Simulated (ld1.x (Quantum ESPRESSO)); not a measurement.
# How hard is this In TM potential?

```
Element                 : indium
Generator               : ld1.x (Quantum ESPRESSO) 7.5
Type                    : norm-conserving Troullier–Martins (Kleinman–Bylander form)
Functional              : PBE
Relativity              : scalar-relativistic
Frozen core             : [Kr]
Valence charge          : 13
Reference configuration : 4d10 5s2 5p1
Partial waves           : 5s (bound): rc 2.25 bohr; 5p (bound): rc 3.10 bohr; 4d (bound): rc 1.20 bohr
Local potential         : all-electron potential smoothed inside 1.20 bohr (lloc = -1)
Core correction         : none
```

The pseudo-atom Hamiltonian at the reference potential is diagonalised in spherical Bessel functions j_l(qr) that vanish at 20 bohr, with q² up to the cutoff. All-electron valence levels (Ry): 5s -0.6035, 5p -0.1851, 4d -1.3688.

Task: How do the lowest levels (Ry) of each channel move with the cutoff, and are there ghosts?

Result:

```json
{"cutoff (Ry)": "8", "s #1": "-2.6598", "s #2": "-0.5961", "s #3": "-0.0263", "p #1": "-0.1845", "p #2": "0.0238", "d #1": "0.0174", "d #2": "0.0775", "f #1": "0.0989", "f #2": "0.2198", "Σ f·Δε (mRy)": "13877.2"}
{"cutoff (Ry)": "12", "s #1": "-6.4368", "s #2": "-0.5974", "s #3": "-0.0269", "p #1": "-0.1851", "p #2": "0.0238", "d #1": "-0.0855", "d #2": "0.0539", "f #1": "0.0989", "f #2": "0.2198", "Σ f·Δε (mRy)": "12845.1"}
{"cutoff (Ry)": "18", "s #1": "-10.5269", "s #2": "-0.6011", "s #3": "-0.0270", "p #1": "-0.3866", "p #2": "-0.1850", "d #1": "-0.3908", "d #2": "0.0469", "f #1": "0.0989", "f #2": "0.2198", "Σ f·Δε (mRy)": "9784.6"}
{"cutoff (Ry)": "30", "s #1": "-13.5628", "s #2": "-0.6034", "s #3": "-0.0270", "p #1": "-2.9240", "p #2": "-0.1851", "d #1": "-0.8897", "d #2": "0.0442", "f #1": "0.0989", "f #2": "0.2198", "Σ f·Δε (mRy)": "4790.9"}
{"cutoff (Ry)": "40", "s #1": "-14.5288", "s #2": "-0.6034", "s #3": "-0.0271", "p #1": "-3.7904", "p #2": "-0.1851", "d #1": "-1.1794", "d #2": "0.0434", "f #1": "0.0989", "f #2": "0.2198", "Σ f·Δε (mRy)": "1894.3"}
{"cutoff (Ry)": "50", "s #1": "-14.8451", "s #2": "-0.6035", "s #3": "-0.0271", "p #1": "-4.2517", "p #2": "-0.1851", "d #1": "-1.2999", "d #2": "0.0431", "f #1": "0.0989", "f #2": "0.2198", "Σ f·Δε (mRy)": "689.0"}
{"cutoff (Ry)": "60", "s #1": "-14.9576", "s #2": "-0.6035", "s #3": "-0.0271", "p #1": "-4.4297", "p #2": "-0.1851", "d #1": "-1.3430", "d #2": "0.0430", "f #1": "0.0989", "f #2": "0.2198", "Σ f·Δε (mRy)": "257.7"}
{"cutoff (Ry)": "80", "s #1": "-15.0247", "s #2": "-0.6035", "s #3": "-0.0271", "p #1": "-4.5499", "p #2": "-0.1851", "d #1": "-1.3660", "d #2": "0.0429", "f #1": "0.0989", "f #2": "0.2198", "Σ f·Δε (mRy)": "28.4"}
{"cutoff (Ry)": "110", "s #1": "-15.0372", "s #2": "-0.6035", "s #3": "-0.0271", "p #1": "-4.5700", "p #2": "-0.1851", "d #1": "-1.3687", "d #2": "0.0429", "f #1": "0.0989", "f #2": "0.2198", "Σ f·Δε (mRy)": "1.2"}
{"cutoff (Ry)": "140", "s #1": "-15.0380", "s #2": "-0.6035", "s #3": "-0.0271", "p #1": "-4.5713", "p #2": "-0.1851", "d #1": "-1.3687", "d #2": "0.0429", "f #1": "0.0989", "f #2": "0.2198", "Σ f·Δε (mRy)": "0.8"}
{"cutoff (Ry)": "180", "s #1": "-15.0380", "s #2": "-0.6035", "s #3": "-0.0271", "p #1": "-4.5714", "p #2": "-0.1851", "d #1": "-1.3688", "d #2": "0.0429", "f #1": "0.0989", "f #2": "0.2198", "Σ f·Δε (mRy)": "0.1"}
{"cutoff (Ry)": "400", "s #1": "-15.0380", "s #2": "-0.6035", "s #3": "-0.0271", "p #1": "-4.5714", "p #2": "-0.1851", "d #1": "-1.3688", "d #2": "0.0429", "f #1": "0.0989", "f #2": "0.2198", "Σ f·Δε (mRy)": "0.0"}
```

Result: ghost states, extra bound levels that the all-electron valence spectrum of the same l lacks: s at -204.6 eV, p at -62.2 eV (a true bound ghost makes a file unfit for plane-wave use); 10 mRy is reached at 90 Ry and 1 mRy at 140 Ry.

The calculation behind this took 1.6 s of wall time on one thread (processor not recorded).
